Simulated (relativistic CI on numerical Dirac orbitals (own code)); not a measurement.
Method of calculation: Dirac-Coulomb-Breit CI, KLI orbitals optimised for each configuration, model QED, unscaled Slater integrals (own radial code, finite nucleus).

CI space (outside the closed core [Ar] 3d10): 4s2.4p6.4d7, 4s2.4p6.4d6.4f, 4s2.4p5.4d8, 4s2.4p5.4d7.4f, 4s.4p6.4d8, 4s.4p6.4d7.4f, 4s2.4p6.4d6.5s, 4s2.4p6.4d5.4f.5s, 4s2.4p6.4d6.5p, 4s2.4p5.4d7.5s, 4s2.4p6.4d5.5s.5p, 4s2.4p6.4d6.5f, 4s2.4p6.4d6.6s, 4p6.4d8.4f, 4s.4p6.4d7.5s, 4p6.4d9, 4p5.4d10, 4p5.4d9.4f, 4s2.4p6.4d5.5s2, 4s2.4p6.4d4.4f.5s2, 4s2.4p5.4d5.4f.5s2, 4s.4p6.4d5.4f.5s2, 4p6.4d8.5s, 4p5.4d9.5s, 4p5.4d8.4f.5s, 4p6.4d7.5s2, 4p6.4d6.4f.5s2, 4p5.4d8.5s2, 4p5.4d7.4f.5s2. Double excitations out of closed p, d and f shells are left out; levels of such configurations are missing from the list, as are those of other unlisted configurations, and high levels can miss mixing partners.

At this charge energies of transitions that change n are usually good to better than 1 %, and those within a shell (Δn = 0) to a few per cent.

Outline of the computed level scheme of Ts LXXV. Lowest level of each configuration: 4s2.4p6.4d7 4F_9/2 at 0.000 eV; 4s2.4p6.4d6.4f 4G°_9/2 at 397.765 eV; 4s2.4p5.4d8 4G°_11/2 at 547.925 eV.

Some strong electric-dipole decays among the lowest 45 levels: 4s2.4p6.4d6.4f 4G°_11/2 → 4s2.4p6.4d7 4F_9/2 (1.8e+12 s⁻¹); 4s2.4p6.4d6.4f 2F°_7/2 → 4s2.4p6.4d7 2D_5/2 (1.3e+12 s⁻¹); 4s2.4p6.4d6.4f 2D°_3/2 → 4s2.4p6.4d7 2P_3/2 (9.0e+11 s⁻¹); 4s2.4p6.4d6.4f 2F°_5/2 → 4s2.4p6.4d7 2D_5/2 (6.8e+11 s⁻¹); 4s2.4p6.4d6.4f 2D°_5/2 → 4s2.4p6.4d7 2P_3/2 (5.7e+11 s⁻¹); 4s2.4p6.4d6.4f 4F°_9/2 → 4s2.4p6.4d7 4F_9/2 (4.7e+11 s⁻¹); 4s2.4p6.4d6.4f 2F°_5/2 → 4s2.4p6.4d7 2P_3/2 (4.6e+11 s⁻¹); 4s2.4p6.4d6.4f 2D°_3/2 → 4s2.4p6.4d7 2D_5/2 (3.7e+11 s⁻¹).

LS names give the leading component of a level, which can be under half, so a name can repeat, a term be missing and a line seem to break the LS rules.

Cost: the run behind this took 15 s on one thread of Intel Xeon Platinum 8259CL (Skylake/Cascade Lake). The host was shared with other jobs, which can slow a run.
